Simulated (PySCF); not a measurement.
cis-Pt(CN)2(CNMe)2, C6H6N4Pt (singlet state).
Bonds: Pt1–C2, Pt1–C4, Pt1–C6, Pt1–C12, C2–N3, C4–N5, C6–N7, N7–C8, C12–N13, N13–C14. Hydrogens: H9, H10, H11 on C8; H15, H16, H17 on C14.

Method: PBE0-D3(BJ)/def2-SVP geometry optimisation, gas phase, def2 core potentials past Kr (PySCF).

Give the optimised bond lengths and angles.

| bond | length (pm) |
| --- | --- |
| Pt1–C2, Pt1–C4 | 199.5 |
| Pt1–C6, Pt1–C12 | 197.2 |
| C2–N3, C4–N5 | 116.3 |
| C6–N7, C12–N13 | 116.2 |
| N7–C8, N13–C14 | 140.6 |
| C8–H9 and 5 like bonds | 109.9 |

Bonds in one row agree within 1 pm and their mean is given. A selection of angles:
| angle | degrees |
| --- | --- |
| C2–Pt1–C4 | 90.0 |
| C2–Pt1–C6 | 176.0 |
| C2–Pt1–C12 | 85.9 |
| C6–Pt1–C12 | 98.1 |
| Pt1–C2–N3 | 176.2 |
| Pt1–C6–N7 | 174.9 |
| C6–N7–C8 | 175.8 |

The 11 heavy atoms lie in one plane (0.002 Å rms). Pt1 (platinum bonded to 4 C) is square planar (angles from 85.9° to 176.0°). The C–N distances run from 1.162 Å (C12–N13) to 1.407 Å (N13–C14), a spread of 0.245 Å. The 4 C–Pt bonds span 1.972 Å (Pt1–C6) to 1.995 Å (Pt1–C4), a spread of 0.023 Å.

Point group: near C2v, missed by 0.14 Å at most; the miss may be what the optimiser left on a soft mode (Cs holds within 0.08 Å). Not checked by PBE0-D3(BJ)/def2-SVP frequencies.

The run took 4.2 min on one thread, Arm Neoverse V1 (aarch64), shared host with 32 logical CPUs at a one-minute load of 21, and the process peaked at 0.99 GiB of memory. That covers the optimisation of the geometry.
